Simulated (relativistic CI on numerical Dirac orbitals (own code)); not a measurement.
**Radial parameters of No84+**

Computed by Dirac-Coulomb-Breit CI, separate exchange-only KLI orbitals for each configuration, a model potential for QED, unscaled Slater integrals (own radial code, finite nucleus).

Slater integrals F^k, G^k are unscaled and averaged over j, outside the closed core [Ne]; ζ comes from projecting the Hamiltonian with its Breit term on Σ l·s of the shell.

- 3s2 3p5 3d: ζ(3p) = 9.3456e+06, F^2(3p,3d) = 794320, G^1(3p,3d) = 835230, G^3(3p,3d) = 558400, ζ(3d) = 1.1098e+06 cm⁻¹; <r>(3p) = 0.1221, <r^2>(3p) = 0.01746, <r>(3d) = 0.1114, <r^2>(3d) = 0.01435 (bohr units).
- 3s 3p6 3d: G^2(3s,3d) = 692490, ζ(3d) = 1.1137e+06 cm⁻¹; <r>(3s) = 0.1191, <r^2>(3s) = 0.01638, <r>(3d) = 0.1114, <r^2>(3d) = 0.01435 (bohr units).
- 3s2 3p5 4s: ζ(3p) = 9.3983e+06, G^1(3p,4s) = 116500 cm⁻¹; <r>(3p) = 0.1218, <r^2>(3p) = 0.01737, <r>(4s) = 0.227, <r^2>(4s) = 0.05838 (bohr units).

Averages of the first 10 configurations, taken without configuration mixing, which lowers the lowest level and can move excited configurations by several eV; other configurations of the list can lie among them:

```csv
Configuration,Parity,States,Average energy above the lowest level (eV)
3s2 3p6,even,1,0.9
3s2 3p5 3d,odd,60,1175.4
3s 3p6 3d,even,20,2704.3
3s2 3p5 4s,odd,12,5413.6
3s2 3p5 4p,even,36,6009.7
3s2 3p5 4d,odd,60,6491.2
3s2 3p5 4f,even,84,6718.6
3s 3p6 4s,even,4,6949.4
3p6 3d2,even,45,5425.4
3p5 3d3,odd,720,6595.1
```

Time and hardware: the run behind this took 2.7 s of wall time on one thread of Arm Neoverse N1. The host was shared with other jobs.
